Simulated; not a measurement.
Someone proposes this structure and relaxes it. SiCl(OH)3, start shape: square planar, trans Cl/O, O/O.

```xyz
8

Si     0.2234     0.0000     0.1099
Cl     2.3033     0.0000     0.1099
O      0.2234     1.7284     0.1099
H      0.2234     2.1384    -0.7692
O     -1.5051     0.0000     0.1099
H     -1.9150     0.0000    -0.7692
O      0.2234    -1.7284     0.1099
H      0.2234    -2.1384     0.9890
```
Charge 0, spin multiplicity 1.

Q: Where does a relaxation with PBE0-D3(BJ)/def2-TZVP, restricted take it?

A: After 19 energy evaluations the energy has fallen by 381.6 kJ/mol and the intended bonds are there, in a shape that is tetrahedral. The end point (C3): minimum.

Final distances Si1–Cl2 2.059 Å, Si1–O3 1.620 Å, Si1–O5 1.620 Å, Si1–O7 1.620 Å; angles at Si1 109, 109, 109, 110, 110, 110°.

Bonds are judged by distance (1.2 times the sum of covalent radii, 1.32 for bridging hydrogen, 1.5 where pieces are held stiffly; atoms across a flat four-ring of two O, N, S or halogen bridges, and doubly bridged s-block atoms, are not joined).
